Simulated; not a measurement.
Cost and result up the ladder for AlEt2(SiH3) (C4H13AlSi) (19 atoms). Total charge 0; singlet. Geometry: PBE-D4/def2-SVP.

Cartesian coordinates in Å:
```
Al -0.1678 0.0129 -0.0277
C -0.7112 1.9054 -0.2528
C 0.3228 2.9722 0.1406
H -1.6664 2.0549 0.3037
H -1.0065 2.0246 -1.3231
H -0.0397 4.0075 -0.0391
H 0.5943 2.9079 1.2156
H 1.2700 2.8587 -0.4285
C -1.4698 -1.4541 -0.3081
C -0.9172 -2.8860 -0.3831
H -2.0664 -1.2099 -1.2186
H -2.2102 -1.3681 0.5249
H -1.7186 -3.6469 -0.5022
H -0.2201 -3.0159 -1.2385
H -0.3449 -3.1570 0.5297
Si 2.1735 -0.4440 0.6356
H 3.1493 0.1311 -0.3680
H 2.5188 -1.9067 0.7835
H 2.5101 0.2136 1.9562
```

The program on 2 threads of AMD EPYC 7R13 on a shared host and a share (18 GiB) of an NVIDIA H100 80GB HBM3. Times are rough, and most runs start from the orbitals of an earlier one. ωB97X-V/def2-TZVPD serves as the yardstick here, not as an exact answer. Differences are given only for rows in sets of like size (and for xTB, whose basis is part of the method), since another set adds its own error. Binding counts from free atoms at the same level (Al doublet, C triplet, H doublet, Si triplet; other spins of the atoms weren't run), without zero-point energy or a counterpoise term.

LC-ωPBE has ω = 0.4 bohr⁻¹. B3LYP takes the VWN-RPA correlation. Correlated methods freeze 14 core orbitals.

Correlated methods converge slowly with the basis.

```json
{"level": "HF/6-31G", "functions": "88", "wall time": "10 s", "binding energy per atom (eV)": "2.66", "difference from ωB97X-V/def2-TZVPD (eV)": "–"}
{"level": "PBE-D4/def2-SVP", "functions": "157", "wall time": "11 s", "binding energy per atom (eV)": "3.74", "difference from ωB97X-V/def2-TZVPD (eV)": "–"}
{"level": "B3LYP-D4/6-31G", "functions": "88", "wall time": "12 s", "binding energy per atom (eV)": "3.60", "difference from ωB97X-V/def2-TZVPD (eV)": "–"}
{"level": "HF/STO-3G", "functions": "51", "wall time": "13 s", "binding energy per atom (eV)": "3.81", "difference from ωB97X-V/def2-TZVPD (eV)": "–"}
{"level": "MP2/def2-TZVP", "functions": "276", "wall time": "13 s", "binding energy per atom (eV)": "3.56", "difference from ωB97X-V/def2-TZVPD (eV)": "-0.14"}
{"level": "r2SCAN0-D4/def2-TZVP", "functions": "276", "wall time": "13 s", "binding energy per atom (eV)": "3.66", "difference from ωB97X-V/def2-TZVPD (eV)": "-0.03"}
{"level": "r2SCAN-D4/def2-TZVP", "functions": "276", "wall time": "14 s", "binding energy per atom (eV)": "3.69", "difference from ωB97X-V/def2-TZVPD (eV)": "-0.01"}
{"level": "ωB97X-V/def2-TZVP", "functions": "276", "wall time": "14 s", "binding energy per atom (eV)": "3.69", "difference from ωB97X-V/def2-TZVPD (eV)": "0.00"}
{"level": "ωB97X-V/def2-TZVPD", "functions": "351", "wall time": "14 s", "binding energy per atom (eV)": "3.69", "difference from ωB97X-V/def2-TZVPD (eV)": "0.00"}
{"level": "PBE0-D4/def2-SVP", "functions": "157", "wall time": "15 s", "binding energy per atom (eV)": "3.71", "difference from ωB97X-V/def2-TZVPD (eV)": "–"}
{"level": "PBE0-D4/def2-TZVPD", "functions": "351", "wall time": "15 s", "binding energy per atom (eV)": "3.69", "difference from ωB97X-V/def2-TZVPD (eV)": "-0.01"}
{"level": "LC-ωPBE/def2-TZVP", "functions": "276", "wall time": "15 s", "binding energy per atom (eV)": "3.67", "difference from ωB97X-V/def2-TZVPD (eV)": "-0.03"}
{"level": "PBE0-D4/def2-TZVP", "functions": "276", "wall time": "16 s", "binding energy per atom (eV)": "3.69", "difference from ωB97X-V/def2-TZVPD (eV)": "-0.01"}
{"level": "PBE-D4/def2-TZVP (with forces)", "functions": "276", "wall time": "16 s", "binding energy per atom (eV)": "3.71", "difference from ωB97X-V/def2-TZVPD (eV)": "0.02"}
```
